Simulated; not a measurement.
Calculated with an electronic-structure code (gas phase, PBE0-D4/def2-TZVP geometries, no zero-point term in ΔE). CBS: MP2 limit from def2 TZ/QZ plus the TZ coupled-cluster correction, frozen cores. This one scheme is used for every species. Functionals use def2-TZVPP. One conformer a species, not always the lowest.

Reaction (ligand exchange at the Si–O bond): `O[C@@H](F)[Si@H](O)F` + H–F → `OC(F)[SiH](F)F` + H₂O

```
        level  ΔE (kJ/mol)
       B2PLYP        -38.0
HF/def2-QZVPP        -48.3
```

(1) What does CCSD(T)/CBS give? (An estimate is asked.)

Largest T1 diagnostic among the species: 0.012.

Answers

(1) Computed: -36.0 kJ/mol. The listed levels differ from it by -2.0, -12.3 kJ/mol.

In def2-TZVPP, CCSD(T) changes the Hartree–Fock value by +11.5 kJ/mol (the triples alone add +2.1 kJ/mol) and MP2 changes it by +12.8 kJ/mol. The D4 term adds +3.5 kJ/mol with B3LYP and +1.9 kJ/mol with PBE0; it sums over pairs of atoms, weighted by their polarisabilities, and B3LYP, whose exchange is more repulsive, gets the larger term.

B3LYP here is the variant with VWN-RPA as its local correlation; programs differ in this.

CCSD(T)/CBS has its own doubt, a few kJ/mol and more with outer-core shells, so smaller differences from it don't rank the levels.

Wall times of runs on species here (2 to 10 atoms): CCSD(T)/def2-QZVPP single point (2 runs), 0.75 to 1.4 s each on 2 threads; CCSD(T)/def2-TZVPP single point (4 runs), 0.25 s to 4.2 min each on 2 to 4 threads. The processor was Arm Neoverse V1 (where recorded). Some hosts were shared, so the times are rough. The program was a development build.
